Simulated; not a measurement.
The gradient vanishes at this geometry of GaI2 (charge +1), reached from a start meant as [GaI2]+ (point group C2v).

```xyz
3

Ga    -0.6028    -1.6053     0.7360
I     -0.7712     0.8438    -1.1570
I      1.3739     0.7615     0.4210
```
Charge +1, spin multiplicity 1.

**Question.** A frequency calculation with PBE0/def2-TZVP with def2 ECPs, restricted follows. What does it show?

**Answer.** Minimum. Harmonic wavenumbers (cm⁻¹): 67, 114, 226. Another start of this set ends 21.7 kcal/mol lower at this level (the intended structure, SMILES [I][Ga+][I]; D∞h).
